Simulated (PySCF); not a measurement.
[La(MeCN)]3+ at several levels of theory

Computed with PySCF 2.14.0 (density fitting, no spin-orbit coupling) at the geometry relaxed with PBE0:

```xyz
7
[La(MeCN)]3+ (singlet)
La    0.0000    0.0000   -0.6094
N     0.0000    0.0000    1.6805
C     0.0000    0.0000    2.8645
C    -0.0001    0.0000    4.2699
H    -1.0476    0.0000    4.6490
H     0.5237   -0.9072    4.6490
H     0.5237    0.9072    4.6490
```

```
level                                                           basis    state  HOMO (eV)  gap (eV)  charge on La1 (e)  population of f-type functions on La1 (core shells left out)  dipole about the centre of mass (D)  largest force component (eV/Å)
 PBE0      La def2-SVP with ECP46, N def2-SVP, C def2-SVP, H def2-SVP  singlet     -23.64      5.53               2.39                                                          0.06                                 3.60                            0.01
 PBE0  La def2-TZVP with ECP46, N def2-TZVP, C def2-TZVP, H def2-TZVP  singlet     -23.61      5.52               2.44                                                          0.05                                 3.69                            0.71
```

Charges are Mulliken's, which hang on the basis. The relaxation used the grid (50, 194), these runs (75, 302) or, all-electron (x2c bases, spin-free X2C Hamiltonian), (99, 590).

(1) A further run in the first row's basis gives HOMO (eV) -22.64, gap (eV) 4.22, charge on La1 (e) 2.38, population of f-type functions on La1 (core shells left out) 0.05, dipole about the centre of mass (D) 3.90, largest force component (eV/Å) 0.67. Which level was it?
A. r2SCAN
B. B3LYP

## Answers

(1) A. The others give HOMO -23.40 eV (B3LYP).

Cost: 4 timed runs behind this (inputs of 7 atoms) took 3.3 to 9.3 s of wall time each, on 2 threads of Arm Neoverse V2. The hosts were shared, so the times are rough.
